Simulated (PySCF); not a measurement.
# AcB at UHF-MP2

Computed with UHF-MP2; basis Ac ANO-RCC-VDZP, B ANO-RCC-VDZP; spin-free X2C with a Gaussian nucleus; PySCF 2.14.

```
state                          : quintet, about 0.1 electrons in the 5f shell (Mulliken)
bond length                    : 2.429 Å
harmonic wavenumber            : 555 cm⁻¹
force constant                 : 1.91 mdyn/Å
rotational constant Be         : 0.2720 cm⁻¹
anharmonicity ωexe             : 1.83 cm⁻¹
vibration–rotation constant αe : 0.00120 cm⁻¹
```

Correlated steps freeze 35 core orbitals. These are scalar-relativistic numbers at best; spin–orbit coupling would shift them, the dissociation energy most. With d or f electrons several states lie close, and the lowest PBE0 determinant need not be the measured ground state.
